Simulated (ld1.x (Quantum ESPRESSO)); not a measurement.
## Ni: TM pseudisation with PBE, scalar-relativistic reference atom.

```
Element                 : nickel
Generator               : ld1.x (Quantum ESPRESSO) 7.5
Type                    : norm-conserving Troullier–Martins (Kleinman–Bylander form)
Functional              : PBE
Relativity              : scalar-relativistic
Frozen core             : [Ar]
Valence charge          : 10
Reference configuration : 3d7 4s0 4p0 (charge +3)
Partial waves           : 4p (bound, empty): rc 2.30 bohr; 3d (bound): rc 1.30 bohr; 4s (bound, empty): rc 1.65 bohr
Local potential         : the s channel
Core correction         : Bessel-smoothed model core inside 0.70 bohr
```

All-electron outer shells of the reference configuration (PBE, scalar-relativistic, ld1.x):

```
shell  level (eV)  outermost node (bohr)  outermost maximum (bohr)
   3p     -110.71                   0.27                      0.64
   3d      -47.06                      –                      0.62
   4s      -33.48                   0.90                      1.88
   4p      -25.45                   0.96                      2.15
```

(1) Estimate the cutoffs (Ry, on a coarse ladder) from which the occupation-weighted sum of valence levels, in a spherical-Bessel basis at the reference potential, stays within 10 and 1 mRy of its value at 400 Ry.

(2) Does the potential have ghost states?

## Answers

(1) 140 Ry and 260 Ry.

(2) No extra level below or beside the all-electron valence levels (p, d, s, f tested).

Its largest configuration-test error is -1222 meV (3d9 4s1 4p0), which is poor. 3 of 7 tests not solved or not reliable.

Timing: the calculation behind this took 1.6 s of wall time on one thread (processor not recorded).
